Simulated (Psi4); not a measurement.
Someone meant to run BLYP/STO-3G in Psi4 on C4H7 (SMILES [CH-]1CCC1), charge -1, singlet, at a GFN2-xTB geometry (a gas-phase anion, which may not be bound at this level).

Here is a job for Psi4.
```
memory 2 GB

molecule {
-1 1
C 
C  1 2.144234
C  2 1.529045 1 46.382374
C  2 1.529045 3 89.614809 1 18.828418
H  1 1.131069 3 110.678730 2 -129.861089
H  2 1.095029 4 112.192323 1 95.075420
H  2 1.102799 6 107.934915 3 130.438038
H  3 1.115100 2 110.884806 6 144.986134
H  3 1.105835 8 106.173210 2 126.014307
H  4 1.115100 2 110.884806 6 -144.986134
H  4 1.105835 10 106.173211 2 -126.014306
}

set {
  basis sto-3g
  basis_set df
}

energy('blyp')
print_variables()
```

The log (banner, timings and long lists left out):

```
Error: option BASIS_SET is not contained in the list of available options.

Error: option BASIS_SET is not contained in the list of available options.

Did you mean?

Did you mean?

Traceback (most recent call last):
  File "psi4", line 375, in <module>
  File "<string>", line 31, in <module>

RuntimeError:
Fatal Error: BASIS_SET is not a valid option.
The most recent 5 function calls were:

psi::PsiException::PsiException(std::__cxx11::basic_string<char, std::char_traits<char>, std::allocator<char> >, char const*, int)

Printing out the relevant lines from the Psithon --> Python processed input file:
    H  4 1.115100 2 110.884806 6 -144.986134
    H  4 1.105835 10 106.173211 2 -126.014306
    """)
    core.IO.set_default_namespace("")
    core.set_global_option("BASIS", "sto-3g")
--> core.set_global_option("BASIS_SET", "df")
    energy('blyp')
    print_variables()

!----------------------------------------------------------------------------------!
!                                                                                  !
! Fatal Error: BASIS_SET is not a valid option.                                    !
! The most recent 5 function calls were:                                           !
! psi::PsiException::PsiException(std::__cxx11::basic_string<char,                 !
!     std::char_traits<char>, std::allocator<char> >, char const*, int)            !
!                                                                                  !
!----------------------------------------------------------------------------------!
```

Task: Diagnose this run.

Result: An option was typed that Psi4 doesn't have. The program stops before any SCF cycle: `Fatal Error: BASIS_SET is not a valid option.`. Mend: drop it, or use the name from the manual with a value that fits.
```diff
   basis sto-3g
-  basis_set df
 }
```
The mended run converges to -154.37735 Eh.
